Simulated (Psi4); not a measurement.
H3Cl2OSiTi, sextet, at a GFN2-xTB geometry of the parent state (such geometries of metal compounds can be far from the true shape) (Ti(III) is d1, so a doublet is expected as the ground state; the sextet set here is an excited spin state).

Input for Psi4:
```
memory 2 GB

molecule {
0 6
Ti    0.13385518    0.12639748    0.35858986
Cl    0.27420287   -1.26758755    1.94371787
Cl    0.79158817    2.07880932    0.84103919
O    -0.45519838   -0.29537952   -1.18464084
Si   -0.99985070   -0.81141691   -2.62507650
H    -1.10617308    0.36543350   -3.49723954
H    -2.30890326   -1.43572356   -2.38179060
H    -0.00868833   -1.77835172   -3.12261939
}

set {
  basis sto-3g
  reference uks
}

energy('b3lyp')
print_variables()
```

Question: What does this run give for the dipole moment, total energy?

Answer: 
- dipole moment: 5.80 D
- total energy: -2112.8341 Eh

These values belong to the state on which the SCF converged, which isn't shown to be the lowest.
